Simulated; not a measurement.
Compare A (`C[C@@H]1CCC[C@@H](C)C1`) with its isomer B (`C[C@H]1CC[C@H](C)CC1`).

Program: an electronic-structure code. Geometries: PBE0-D4/def2-TZVP. ΔE: electronic, gas phase. CBS: MP2 limit from def2 TZ/QZ plus the TZ coupled-cluster correction, frozen cores. DFT in def2-TZVPP. B3LYP here is the variant with VWN-RPA as its local correlation; programs differ in this.

A:

Z-matrix (Å, degrees):
```
C
C 1 1.524
H 1 1.093 2 110.9
H 1 1.093 2 110.8 3 -119.7
H 1 1.092 2 112.4 3 120.2
C 2 1.529 1 112.3 3 177.2
C 2 1.529 1 112.2 3 -58.4
H 2 1.097 1 107.0 3 59.5
C 6 1.526 2 113.6 1 71.8
H 6 1.098 2 108.9 1 -167.7
H 6 1.096 2 109.9 1 -51.7
C 7 1.523 2 112.6 1 -72.3
H 7 1.095 2 109.9 1 51.1
H 7 1.097 2 108.7 1 167.3
C 9 1.525 6 110.0 2 54.7
C 9 1.519 6 111.1 2 178.7
H 9 1.098 6 108.4 2 -62.8
H 12 1.096 7 110.0 2 66.3
H 12 1.094 7 109.9 2 -177.2
H 15 1.095 9 109.9 6 -178.1
H 15 1.099 9 108.5 6 65.9
H 16 1.093 9 111.4 6 58.3
H 16 1.093 9 111.4 6 178.9
H 16 1.095 9 110.7 6 -61.4
```

B:

```xyz
24

C     1.695   -0.890   -2.207
C     0.792   -0.779   -0.992
C     1.456    0.008    0.132
C     0.551    0.149    1.346
C    -0.792    0.779    0.992
C    -1.695    0.890    2.207
C    -1.456   -0.008   -0.132
C    -0.551   -0.149   -1.346
H     1.226   -1.477   -3.001
H     2.647   -1.366   -1.954
H     1.918    0.101   -2.615
H     0.593   -1.793   -0.615
H     1.718    1.005   -0.246
H     2.399   -0.472    0.415
H     0.368   -0.842    1.782
H     1.046    0.741    2.123
H    -0.593    1.793    0.615
H    -1.226    1.477    3.001
H    -1.918   -0.101    2.614
H    -2.647    1.366    1.954
H    -1.718   -1.005    0.246
H    -2.399    0.472   -0.415
H    -0.368    0.842   -1.782
H    -1.046   -0.741   -2.123
```

Question: Which is lower in electronic energy at CCSD(T)/CBS, and by how much? (Best estimate.)

Answer: Computed: B, by 1.7 kcal/mol.

Question: Give E(B) − E(A) in kcal/mol with MP2/def2-TZVPP, CCSD(T)/def2-SVP, B3LYP-D4, BLYP-D4, ωB97M-V, CCSD(T)/def2-TZVPP, PBE0-D4. (Best estimate.)

Answer: The calculation gave: MP2/def2-TZVPP -1.6, CCSD(T)/def2-SVP -1.6, B3LYP-D4 -1.6, BLYP-D4 -1.5, ωB97M-V -1.7, CCSD(T)/def2-TZVPP -1.6, PBE0-D4 -1.8. None reverses the order clearly.

Largest T1 diagnostic: 0.009.

Leaving LDA and LC-ωPBE aside and taking each functional with its dispersion term where it has one, the values, not all of them listed here, spread over 0.6 kcal/mol, from B2PLYP to revPBE-D4. In def2-TZVPP, CCSD(T) changes the Hartree–Fock value by +1.0 kcal/mol (the triples alone add +0.1 kcal/mol) and MP2 changes it by +1.0 kcal/mol.

Wall times of runs on species here (24 atoms): CCSD(T)/def2-SVP single point (2 runs), 3.1 to 9 s each; BLYP-D4/def2-TZVPP single point (2 runs), 5.5 to 9.5 s each; PBE-D4/def2-TZVPP single point (2 runs), 8.5 s each; revPBE-D4/def2-TZVPP single point (2 runs), 9 to 9.5 s each; B3LYP-D4/def2-TZVPP single point (2 runs), 12 to 16 s each; CCSD(T)/def2-TZVPP single point (2 runs), 26 to 65 s each. They ran on one NVIDIA H100 GPU, with 4 threads of AMD EPYC 7R13. The hosts and some GPUs were shared with other jobs. The program was a development build.
